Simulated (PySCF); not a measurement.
## Shifts of the heteroatoms

Bonds (- single, = double, # triple, : aromatic): F1-C2 1.347 Å, C2:C3 1.395 Å, C3:C4 1.379 Å, C4:C5 1.389 Å, C5:N6 1.377 Å, N6:C7 1.282 Å, C7:O8 1.350 Å, O8:C9 1.355 Å, C9:C10 1.383 Å, C10:C2 1.381 Å, C9:C5 1.412 Å. C3 carries H11; C4 carries H12; C7 carries H13; C10 carries H14.

Computed data (PySCF): shieldings: GIAO PBE0/pcSseg-1, geometry from GFN2-xTB. Non-relativistic Hamiltonian, a single conformation, no solvent.

**Question.** What are the 19F shifts?

**Answer.** 
```csv
atoms,environment,σ (ppm),δ (ppm)
F1,aryl fluorine,289.7,-115.4
```

Shieldings were converted by a linear fit to measured shifts: 19F: δ = 146.13 − 0.903σ +14.6 on sp3 carbon (rms 6.0 ppm, 223 shifts, 7.0 ppm with the 5 outliers that the fit left out vs CFCl3, solution or neat liquid). Occasional misses reach two or three times the rms, and more in compound classes unlike the fitted ones.

On a 400 MHz spectrometer 19F resonates near 376.4 MHz, so 1 ppm is 376.4 Hz.

**Question.** What are the 15N shifts?

**Answer.** 
| atoms | environment | σ (ppm) | δ (ppm) |
| --- | --- | --- | --- |
| N6 | pyridine-type nitrogen of an azole | -21.5 | -128.3 |

Shieldings were converted by a linear fit to measured shifts: 15N: δ = -148.07 − 0.921σ (rms 6.3 ppm, 71 shifts vs CH3NO2, solution or neat liquid). Occasional misses reach two or three times the rms, and more in compound classes unlike the fitted ones.

On a 400 MHz spectrometer 15N resonates near 40.5 MHz, so 1 ppm is 40.5 Hz.

**Question.** Predict the 17O NMR data.

**Answer.** 
```json
{"atoms": "O8", "environment": "aromatic ring oxygen", "σ (ppm)": "46.3", "δ (ppm)": "224.5"}
```

Shieldings were converted by a linear fit to measured shifts: 17O (scatter 10.7 ppm rms, 12.2 ppm with the 3 outliers that the fit left out vs liquid water, solution or neat liquid). A few per cent of atoms miss by over 2 rms, more outside the fitted compound classes.

On a 600 MHz spectrometer 17O resonates near 81.3 MHz, so 1 ppm is 81.3 Hz.

Run time: the PBE0/pcSseg-1 NMR shielding run behind this (14 atoms in its input) took 48 s on one thread (processor not recorded).
